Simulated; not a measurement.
One start relaxed at several levels (unnamed code in def2-TZVP; correlated levels with the program's default frozen cores; the program runs unrestricted): ZnH, multiplicity 2.

```xyz
2

Zn     0.5880     0.1389    -0.5924
H     -0.5880    -0.1389     0.5924
```
Charge 0, spin multiplicity 2.

CCSD(T) started from a stationary point reached with PBE0/def2-TZVP. Bonds are judged by distance (1.2 times the sum of covalent radii, 1.32 for bridging hydrogen, 1.5 where pieces are held stiffly; atoms across a flat four-ring of two O, N, S or halogen bridges, and doubly bridged s-block atoms, are not joined).

The multiplicity alone is fixed; the levels may sit in different spatial states.

```json
[
 {"level": "PBE", "first stationary point": "minimum", "lowering from it (kcal/mol)": "0.0", "final structure": "same bonds", "point group": "C∞v", "Zn–H bonds (Å)": "1.628", "lowest mode (cm⁻¹)": "1478", "rough cost (core-s, shared machine)": "7"},
 {"level": "r2SCAN", "first stationary point": "minimum", "lowering from it (kcal/mol)": "0.0", "final structure": "same bonds", "point group": "C∞v", "Zn–H bonds (Å)": "1.605", "lowest mode (cm⁻¹)": "1560", "rough cost (core-s, shared machine)": "10"},
 {"level": "B3LYP (VWN5)", "first stationary point": "minimum", "lowering from it (kcal/mol)": "0.0", "final structure": "same bonds", "point group": "C∞v", "Zn–H bonds (Å)": "1.632", "lowest mode (cm⁻¹)": "1477", "rough cost (core-s, shared machine)": "10"},
 {"level": "PBE0", "first stationary point": "minimum", "lowering from it (kcal/mol)": "0.0", "final structure": "same bonds", "point group": "C∞v", "Zn–H bonds (Å)": "1.617", "lowest mode (cm⁻¹)": "1556", "rough cost (core-s, shared machine)": "10"},
 {"level": "CCSD(T)", "first stationary point": "minimum", "lowering from it (kcal/mol)": "0.0", "final structure": "same bonds", "point group": "C∞v", "Zn–H bonds (Å)": "1.607", "lowest mode (cm⁻¹)": "1562", "rough cost (core-s, shared machine)": "200 (from a pre-relaxed start)"}
]
```

No other multiplicity that converged ends lower.
PBE: At the end point <S²> = 0.75.
r2SCAN, B3LYP (VWN5), PBE0: At the end point <S²> = 0.76.
CCSD(T): At the end point <S²> of the reference = 0.76.
CCSD(T): Frozen core orbitals: 5, fewer than the noble-gas cores hold.
